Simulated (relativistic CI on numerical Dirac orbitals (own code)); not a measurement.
Inner-shell lines of As20+

Calculated at this level of theory: Dirac-Coulomb-Breit CI, orbitals from a KLI potential per configuration, model QED (radiative potential, 1s self-energy scaled to tabulated hydrogen-like ionisation energies), unscaled Slater integrals (own radial code, finite nucleus).

CI space (outside the closed core 1s2 2s2): 2p⁶3s²3p, 2p⁵3s²3p3d, 2p⁵3s²3p4s, 2p⁵3s²3p4d, 2p⁵3s3p²4s, 2p⁶3s3p². Levels of other configurations are missing.

The table holds the strongest lines. The upper levels have an inner-shell vacancy. Auger decay, open to those above the ionisation limit, is not computed, and radiative decays to configurations outside the model are missing too. Absolute energies can be off by a few tenths of a per cent, so close lines can change order. LS names give the leading component, which can be well under half, for lower levels too. Brackets number the levels in order of energy.

```
  λ (Å)                   Upper                Lower   A (s⁻¹)  gA (s⁻¹)
8.74678   2p⁵3s²3p3d ²D5/2 [40]  2p⁶3s²3p ²P°3/2 [2]  4.41e+12  2.65e+13
 8.7411   2p⁵3s²3p3d ²D3/2 [29]  2p⁶3s²3p ²P°1/2 [1]  4.90e+12  1.96e+13
8.72549   2p⁵3s²3p3d ⁴F3/2 [34]  2p⁶3s²3p ²P°1/2 [1]  6.32e+12  2.53e+13
8.71021   2p⁵3s²3p3d ²D5/2 [44]  2p⁶3s²3p ²P°3/2 [2]  1.64e+13  9.83e+13
8.70174   2p⁵3s²3p3d ²D3/2 [39]  2p⁶3s²3p ²P°1/2 [1]  5.21e+12  2.09e+13
8.69458   2p⁵3s²3p3d ²P3/2 [46]  2p⁶3s²3p ²P°3/2 [2]  1.81e+13  7.23e+13
 8.6875   2p⁵3s²3p3d ²P1/2 [42]  2p⁶3s²3p ²P°1/2 [1]  2.68e+13  5.36e+13
8.67022   2p⁵3s²3p3d ²P3/2 [49]  2p⁶3s²3p ²P°3/2 [2]  1.76e+13  7.03e+13
8.66156   2p⁵3s²3p3d ²S1/2 [50]  2p⁶3s²3p ²P°3/2 [2]  3.09e+13  6.17e+13
8.64857   2p⁵3s²3p3d ²F5/2 [53]  2p⁶3s²3p ²P°3/2 [2]  9.54e+12  5.73e+13
8.60328   2p⁵3s²3p3d ²D3/2 [51]  2p⁶3s²3p ²P°1/2 [1]  1.50e+13  5.98e+13
8.54265   2p⁵3s²3p3d ²D5/2 [65]  2p⁶3s²3p ²P°3/2 [2]  4.26e+12  2.56e+13
8.52692   2p⁵3s²3p3d ²D5/2 [67]  2p⁶3s²3p ²P°3/2 [2]  1.85e+13  1.11e+14
8.51977   2p⁵3s²3p3d ²D3/2 [59]  2p⁶3s²3p ²P°1/2 [1]  4.54e+13  1.81e+14
8.50273   2p⁵3s²3p3d ²D3/2 [68]  2p⁶3s²3p ²P°3/2 [2]  2.70e+13  1.08e+14
8.48878   2p⁵3s²3p3d ²D5/2 [69]  2p⁶3s²3p ²P°3/2 [2]  1.77e+13  1.06e+14
8.48811   2p⁵3s²3p3d ²P1/2 [70]  2p⁶3s²3p ²P°3/2 [2]  4.59e+13  9.18e+13
8.48721   2p⁵3s²3p3d ²P1/2 [66]  2p⁶3s²3p ²P°1/2 [1]  4.45e+13  8.90e+13
8.48155   2p⁵3s²3p3d ²D3/2 [71]  2p⁶3s²3p ²P°3/2 [2]  2.76e+13  1.11e+14
8.45864   2p⁵3s²3p3d ²P1/2 [73]  2p⁶3s²3p ²P°3/2 [2]  1.53e+13  3.07e+13
8.43537   2p⁵3s²3p3d ²D3/2 [71]  2p⁶3s²3p ²P°1/2 [1]  6.29e+12  2.51e+13
8.43151   2p⁵3s²3p3d ²D5/2 [75]  2p⁶3s²3p ²P°3/2 [2]  1.57e+13  9.44e+13
8.41271   2p⁵3s²3p3d ²P1/2 [73]  2p⁶3s²3p ²P°1/2 [1]  1.02e+13  2.04e+13
7.03396  2p⁵3s²3p4d ²D5/2 [147]  2p⁶3s²3p ²P°3/2 [2]  3.84e+12  2.30e+13
7.02757  2p⁵3s²3p4d ²P1/2 [125]  2p⁶3s²3p ²P°1/2 [1]  1.55e+13  3.09e+13
7.02624  2p⁵3s²3p4d ²D3/2 [126]  2p⁶3s²3p ²P°1/2 [1]  1.66e+13  6.62e+13
7.02618  2p⁵3s²3p4d ²P3/2 [157]  2p⁶3s²3p ²P°3/2 [2]  7.94e+12  3.18e+13
7.02034  2p⁵3s²3p4d ²P3/2 [162]  2p⁶3s²3p ²P°3/2 [2]  1.02e+13  4.07e+13
7.01757  2p⁵3s²3p4d ²S1/2 [163]  2p⁶3s²3p ²P°3/2 [2]  2.00e+13  3.99e+13
7.01733  2p⁵3s²3p4d ²D5/2 [164]  2p⁶3s²3p ²P°3/2 [2]  1.05e+13  6.27e+13
6.89697  2p⁵3s²3p4d ⁴F3/2 [196]  2p⁶3s²3p ²P°1/2 [1]  9.52e+12  3.81e+13
6.89081  2p⁵3s²3p4d ²P1/2 [197]  2p⁶3s²3p ²P°1/2 [1]  1.55e+13  3.10e+13
6.88711  2p⁵3s²3p4d ²P3/2 [215]  2p⁶3s²3p ²P°3/2 [2]  1.33e+13  5.32e+13
6.88443  2p⁵3s²3p4d ²D5/2 [218]  2p⁶3s²3p ²P°3/2 [2]  1.40e+13  8.40e+13
 6.8813  2p⁵3s²3p4d ⁴P1/2 [219]  2p⁶3s²3p ²P°3/2 [2]  1.53e+13  3.05e+13
```

The calculation behind this took 0.26 s of wall time on one thread (processor not recorded).
